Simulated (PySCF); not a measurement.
Trends in electronic spectra. Computed, not measured: PySCF 2.14.0, density-fitted response routines, TDDFT B3LYP/def2-SVPD, vertical, gas phase, core orbitals frozen in the response. Geometries: GFN2-xTB; one conformer of each isolated species. Triplets are in the Tamm–Dancoff approximation. Ions are computed without counter-ions or solvent.

Question: Rank by computed lowest singlet excitation energy, highest first.
A. `C#CC/C(Cl)=C(/C)[SiH3]`
B. `CC[n+]1cocc1C#N`
C. `CCC/C(F)=C(\C)F`
D. `F[C@@H]1CCC[C@H](C1)F`
E. `CCn1ncpc1C#N`
F. `O=C(O)[C@@H]([SiH3])/C(F)=C\F`
G. `FC(F)[C@H]1CO[SiH2]1`

Answer: D (7.84 eV), G (6.11 eV), C (5.95 eV), A (5.82 eV), B (5.58 eV), F (5.45 eV), E (4.78 eV).

```
                       SMILES  S1 (eV)  α (au)  first f ≥ 0.01 (nm)  T1 (eV)  LUMO (eV)    S1 mainly
       F[C@@H]1CCC[C@@H](F)C1     7.84    70.0                  143     7.67       0.25    H→L (99%)
         FC(F)[C@H]1CO[SiH2]1     6.11    63.5                  187     5.85      -0.85    H→L (99%)
              CCC/C(F)=C(\C)F     5.95    76.7                  191     4.40       0.14    H→L (79%)
       C#CC/C(Cl)=C(/C)[SiH3]     5.82   111.9                  213     3.98      -0.77    H→L (76%)
              CC[n+]1cocc1C#N     5.58    76.8                  222     4.06      -7.01    H→L (93%)
O=C(O)[C@@H]([SiH3])/C(F)=C\F     5.45    82.2                  192     4.23      -0.66    H→L (76%)
                 CCn1ncpc1C#N     4.78   101.5                  253     3.25      -2.21  H-2→L (98%)
```

H and L stand for HOMO and LUMO.

Mean S1 by what the SMILES shows (count): single bonds only 6.97 eV (2); a double or triple bond but no aromatic ring 5.74 eV (3); an aromatic ring 5.18 eV (2).

- `F[C@@H]1CCC[C@@H](F)C1`: Löwdin shares by element: HOMO carbon 35% or more, fluorine 12% or more (atoms not listed hold the other 53%); LUMO carbon 22% or more, hydrogen 19% or more (atoms not listed hold the other 59%).
- `FC(F)[C@H]1CO[SiH2]1`: Löwdin shares by element: HOMO oxygen 55%, carbon 12% or more, silicon 10%, hydrogen 6% or more (atoms not listed hold the other 18%); LUMO silicon 40%, hydrogen 24% or more, oxygen 13% (atoms not listed hold the other 22%).
- `CCC/C(F)=C(\C)F`: Löwdin shares by element: HOMO carbon 58% or more, fluorine 23% (atoms not listed hold the other 19%); LUMO carbon 31% or more, hydrogen 9% or more (atoms not listed hold the other 59%).
- `C#CC/C(Cl)=C(/C)[SiH3]`: Löwdin shares by element: HOMO carbon 58% or more, chlorine 22% (atoms not listed hold the other 20%); LUMO carbon 51% or more, silicon 11%, chlorine 8% (atoms not listed hold the other 29%).
- `CC[n+]1cocc1C#N`: Löwdin shares by element: HOMO carbon 53% or more, nitrogen 20% or more (atoms not listed hold the other 26%); LUMO carbon 43% or more, nitrogen 23% or more, oxygen 20%.
- `O=C(O)[C@@H]([SiH3])/C(F)=C\F`: Löwdin shares by element: HOMO carbon 52% or more, fluorine 22% (atoms not listed hold the other 26%); LUMO oxygen 29%, carbon 27% or more, silicon 13% (atoms not listed hold the other 31%).
- `CCn1ncpc1C#N`: Löwdin shares by element: HOMO phosphorus 36%, carbon 30% or more, nitrogen 10% or more (atoms not listed hold the other 24%); LUMO nitrogen 29% or more, phosphorus 27%, carbon 18% or more (atoms not listed hold the other 26%).

Cost: 7 timed runs behind this (TDDFT B3LYP/def2-SVPD; inputs of 13 to 18 atoms) needed 52 s to 2.1 min of wall time each (median 93 s), on one thread of Arm Neoverse N1 (where recorded). Some hosts were shared with other jobs, which can slow a run.
